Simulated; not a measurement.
Lu II, configuration [Xe] 4f14 6s2.

All-electron calculation, Dirac Kohn-Sham, PBE, spin-unpolarised, spherical densities, finite nucleus; Fermi nuclear charge, rms radius 5.37 fm. Program: a radial shooting solver on a logarithmic mesh with Libxc functionals.

Energy parts (Ry):
| part | energy |
|---|---|
| total | -29158.0116 |
| kinetic | 32491.8112 |
| electron-nucleus | -72457.4841 |
| Hartree | 11411.3693 |
| exchange-correlation | -603.7079 |

Orbitals (lengths in bohr, moments of r in powers of bohr; r(max) is where P^2 peaks):
[
 {"orbital": "1s1/2", "occ.": "2", "eigenvalue (Ry)": "-4641.614", "<r>": "0.01932", "r(max)": "0.01213", "<r^2>": "0.0005123", "small-component weight": "7.11e-02"},
 {"orbital": "2s1/2", "occ.": "2", "eigenvalue (Ry)": "-790.1963", "<r>": "0.08125", "r(max)": "0.06950", "<r^2>": "0.007862", "small-component weight": "1.60e-02"},
 {"orbital": "2p1/2", "occ.": "2", "eigenvalue (Ry)": "-754.3579", "<r>": "0.06740", "r(max)": "0.05193", "<r^2>": "0.005641", "small-component weight": "1.61e-02"},
 {"orbital": "2p3/2", "occ.": "4", "eigenvalue (Ry)": "-672.2249", "<r>": "0.07502", "r(max)": "0.05845", "<r^2>": "0.006850", "small-component weight": "1.46e-02"},
 {"orbital": "3s1/2", "occ.": "2", "eigenvalue (Ry)": "-179.5673", "<r>": "0.2122", "r(max)": "0.1960", "<r^2>": "0.05159", "small-component weight": "5.22e-03"},
 {"orbital": "3p1/2", "occ.": "2", "eigenvalue (Ry)": "-163.6870", "<r>": "0.2020", "r(max)": "0.1839", "<r^2>": "0.04753", "small-component weight": "5.16e-03"},
 {"orbital": "3p3/2", "occ.": "4", "eigenvalue (Ry)": "-146.1682", "<r>": "0.2162", "r(max)": "0.1973", "<r^2>": "0.05423", "small-component weight": "4.75e-03"},
 {"orbital": "3d3/2", "occ.": "4", "eigenvalue (Ry)": "-119.1734", "<r>": "0.1898", "r(max)": "0.1552", "<r^2>": "0.04236", "small-component weight": "4.63e-03"},
 {"orbital": "3d5/2", "occ.": "6", "eigenvalue (Ry)": "-115.3484", "<r>": "0.1942", "r(max)": "0.1589", "<r^2>": "0.04421", "small-component weight": "4.52e-03"},
 {"orbital": "4s1/2", "occ.": "2", "eigenvalue (Ry)": "-36.26293", "<r>": "0.4779", "r(max)": "0.4466", "<r^2>": "0.2582", "small-component weight": "1.69e-03"},
 {"orbital": "4p1/2", "occ.": "2", "eigenvalue (Ry)": "-29.79210", "<r>": "0.4850", "r(max)": "0.4475", "<r^2>": "0.2681", "small-component weight": "1.61e-03"},
 {"orbital": "4p3/2", "occ.": "4", "eigenvalue (Ry)": "-25.80736", "<r>": "0.5177", "r(max)": "0.4762", "<r^2>": "0.3052", "small-component weight": "1.45e-03"},
 {"orbital": "4d3/2", "occ.": "4", "eigenvalue (Ry)": "-15.16107", "<r>": "0.5410", "r(max)": "0.4759", "<r^2>": "0.3400", "small-component weight": "1.26e-03"},
 {"orbital": "4d5/2", "occ.": "6", "eigenvalue (Ry)": "-14.43372", "<r>": "0.5525", "r(max)": "0.4851", "<r^2>": "0.3546", "small-component weight": "1.22e-03"},
 {"orbital": "4f5/2", "occ.": "6", "eigenvalue (Ry)": "-1.41741", "<r>": "0.7133", "r(max)": "0.4661", "<r^2>": "0.6720", "small-component weight": "7.77e-04"},
 {"orbital": "4f7/2", "occ.": "8", "eigenvalue (Ry)": "-1.30537", "<r>": "0.7287", "r(max)": "0.4714", "<r^2>": "0.7055", "small-component weight": "7.56e-04"},
 {"orbital": "5s1/2", "occ.": "2", "eigenvalue (Ry)": "-5.13016", "<r>": "1.170", "r(max)": "1.044", "<r^2>": "1.541", "small-component weight": "3.47e-04"},
 {"orbital": "5p1/2", "occ.": "2", "eigenvalue (Ry)": "-3.33611", "<r>": "1.309", "r(max)": "1.133", "<r^2>": "1.948", "small-component weight": "2.75e-04"},
 {"orbital": "5p3/2", "occ.": "4", "eigenvalue (Ry)": "-2.82426", "<r>": "1.419", "r(max)": "1.221", "<r^2>": "2.291", "small-component weight": "2.36e-04"},
 {"orbital": "6s1/2", "occ.": "2", "eigenvalue (Ry)": "-0.81175", "<r>": "3.267", "r(max)": "2.870", "<r^2>": "12.01", "small-component weight": "4.56e-05"}
]

The highest occupied level is 6s1/2 at -11.044 eV. Summed over all electrons, <r^2> = 56.50 bohr^2, which gives a Langevin (diamagnetic) susceptibility term of -44.7 x 10^-6 cm^3/mol. For comparison, the ionisation energy in NIST's Atomic Spectra Database is 14.13 eV (semi-empirical). In exact Kohn-Sham theory the highest level is minus the ionisation energy, but local and semilocal functionals leave it too shallow, through self-interaction and a potential that decays too fast; potentials with the right tail come closer. The density falls to 0.001 e/bohr^3 at r = 4.63 bohr.

Run on one thread of a shared host, so times are rough (Arm Neoverse N1): 0.23 s of CPU time, 0.23 s wall, 17 iterations on 2360 mesh points.
